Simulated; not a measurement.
All-electron atom: Ra14+ in [Xe] 4f14 5d6.

Calculated with a radial shooting solver on a logarithmic mesh with Libxc functionals: Dirac Kohn-Sham, PBE, spin-unpolarised, spherical densities, point nucleus; open shells are shared between the two j in proportion to 2j + 1.

Energy parts (hartree):
part                       energy
total                 -24990.2204
kinetic                29988.7139
electron-nucleus      -63292.3716
Hartree                 8746.0790
exchange-correlation    -432.6417

Orbitals (lengths in bohr, moments of r in powers of bohr; r(90%) holds 90 % of the orbital's charge):
| orbital | occ. | eigenvalue (hartree) | <r^4> | <1/r> | <r> | r(90%) | small-component weight |
|---|---|---|---|---|---|---|---|
| 1s1/2 | 2 | -3832.056 | 2.468e-07 | 113.8 | 0.01455 | 0.0268 | 1.15e-01 |
| 2s1/2 | 2 | -710.9960 | 0.00003426 | 28.50 | 0.06041 | 0.0953 | 2.69e-02 |
| 2p1/2 | 2 | -684.7803 | 0.00001987 | 28.40 | 0.04920 | 0.0829 | 2.70e-02 |
| 2p3/2 | 4 | -571.7012 | 0.00003508 | 21.65 | 0.05889 | 0.0957 | 2.32e-02 |
| 3s1/2 | 2 | -183.1291 | 0.001223 | 10.41 | 0.1571 | 0.232 | 9.16e-03 |
| 3p1/2 | 2 | -171.2703 | 0.001047 | 10.30 | 0.1480 | 0.224 | 9.11e-03 |
| 3p3/2 | 4 | -145.5157 | 0.001586 | 8.526 | 0.1655 | 0.248 | 8.00e-03 |
| 3d3/2 | 4 | -126.5067 | 0.001017 | 8.429 | 0.1431 | 0.222 | 7.89e-03 |
| 3d5/2 | 6 | -121.1668 | 0.001148 | 8.054 | 0.1483 | 0.229 | 7.61e-03 |
| 4s1/2 | 2 | -51.65390 | 0.02542 | 4.451 | 0.3432 | 0.492 | 3.27e-03 |
| 4p1/2 | 2 | -46.38995 | 0.02622 | 4.338 | 0.3425 | 0.497 | 3.16e-03 |
| 4p3/2 | 4 | -39.81369 | 0.03843 | 3.727 | 0.3778 | 0.546 | 2.74e-03 |
| 4d3/2 | 4 | -31.35954 | 0.04148 | 3.543 | 0.3767 | 0.559 | 2.54e-03 |
| 4d5/2 | 6 | -30.13514 | 0.04620 | 3.413 | 0.3875 | 0.574 | 2.43e-03 |
| 4f5/2 | 6 | -19.06505 | 0.05328 | 3.129 | 0.3820 | 0.595 | 2.09e-03 |
| 4f7/2 | 8 | -18.75836 | 0.05615 | 3.080 | 0.3874 | 0.603 | 2.05e-03 |
| 5s1/2 | 2 | -17.44024 | 0.4555 | 1.976 | 0.7166 | 1.01 | 1.04e-03 |
| 5p1/2 | 2 | -15.43169 | 0.5444 | 1.874 | 0.7456 | 1.06 | 9.56e-04 |
| 5p3/2 | 4 | -13.86704 | 0.7668 | 1.664 | 0.8141 | 1.15 | 8.32e-04 |
| 5d3/2 | 2.4 | -10.83859 | 1.165 | 1.481 | 0.8949 | 1.28 | 6.87e-04 |
| 5d5/2 | 3.6 | -10.58472 | 1.272 | 1.441 | 0.9156 | 1.31 | 6.62e-04 |

The highest occupied level is 5d5/2 at -288.02 eV. For comparison, the ionisation energy in NIST's Atomic Spectra Database is 299 eV (theoretical). In exact Kohn-Sham theory the highest level is minus the ionisation energy, but local and semilocal functionals leave it too shallow, through self-interaction and a potential that decays too fast; potentials with the right tail come closer. Summed over all electrons, <r^2> = 16.74 bohr^2, which gives a Langevin (diamagnetic) susceptibility term of -13.3 x 10^-6 cm^3/mol. The density falls to 0.001 e/bohr^3 at r = 2.07 bohr.

Beside tabulated values, note that spin-unpolarised runs miss the spin-polarisation part of the exchange energy of open shells.

Timing: the run behind this took 0.19 s (wall time) on one thread (processor not recorded).
